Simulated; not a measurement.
Several settings on one geometry of Au(CO)(SeMe) (C2H3AuOSe) (that of the charge 0 singlet, PBE-D4/def2-SVP). The program on 2 threads of Arm Neoverse V1 on a shared host; times are rough.

```xyz
8

Au    0.475   -1.031    1.054
C     0.444   -1.164    2.985
O     0.414   -1.216    4.135
Se    0.541   -0.907   -1.345
C    -0.348    0.841   -1.646
H    -1.383    0.830   -1.259
H    -0.370    0.985   -2.743
H     0.227    1.662   -1.182
```

Totals from different functionals, basis sets or treatments of relativity can't be compared as stabilities.

In the def2 sets Au takes a core potential; there is no spin–orbit coupling. Correlated methods freeze no core orbitals; core or outer-core shells of Au, Se are correlated, in sets that lack core-valence functions.

Scalar relativity in a set contracted without it gives distorted totals.

The spins typed aren't always the lowest for that charge.

Task: Give the basis size and estimate the energy, ⟨S²⟩, dipole and time of these runs.

```
run                        method  charge    state                                                                                                                                                 further keys
  1        UKS r2SCAN0/def2-mTZVP       1  doublet                                                                                                                              scf: {lower_state_search: full}
  2  UKS revPBE-D3(BJ)/def2-mTZVP      -1  doublet                                                                                                    scf: {omitted_lower_state_checks: [starts]}; forces asked
  3      RKS r2SCANh-D4/def2-SVPD       0  singlet                             point_charges: [{charge: 2.00, position_ang: [3.677, -0.016, 0.144]}]; scf: {omitted_lower_state_checks: [starts]}; forces asked
  4            RHF, mp2/def2-TZVP       0  singlet                                                     fitting: {mean_field: def2-universal-jkfit}; electrons: all; scf: {omitted_lower_state_checks: [starts]}
  5         UKS ωB97X/def2-mTZVPP       0  singlet  point_charges: [{charge: 1.00, position_ang: [4.185, -0.687, 0.156]}]; pseudopotentials: {relativity: scalar}; scf: {lower_state_search: off}; forces asked
  6           RKS ωPBEh/def2-TZVP       0  singlet                                                                                                                                                 forces asked
  7          UKS ωB97/def2-mTZVPP       0  singlet                                                                                                                  scf: {omitted_lower_state_checks: [starts]}
  8           RKS B97M-V/def2-SVP       0  singlet                                                                                                                        nuclear_model: gaussian; forces asked
  9       RKS r2SCANh/def2-mTZVPP       0  singlet                                                                                                                 scf: {lower_state_search: off}; forces asked
```

Result: 
| run | functions | energy (Eh) | ⟨S²⟩ | dipole (D) | wall time |
| --- | --- | --- | --- | --- | --- |
| 1 | 143 | -2690.2074 | 0.76 | – | 77 s |
| 2 | 143 | -2690.5130 | 0.75 | – | 6.5 s |
| 3 | 163 | -2690.2716 | – | 12.54 | 13 s |
| 4 | 199 | -2688.4896 | – | – | 3.9 s |
| 5 | 149 | -2712.7187 | 0.00 | 4.79 | 15 s |
| 6 | 199 | -2690.1833 | – | 2.57 | 8.5 s |
| 7 | 149 | -2690.7599 | 0.00 | – | 15 s |
| 8 | 121 | -2689.6737 | – | 2.37 | 13 s |
| 9 | 149 | -2690.5607 | – | 2.60 | 6.5 s |

The highest occupied level of an anion often lies above zero with these methods, and sets without diffuse functions describe the outer electron poorly.
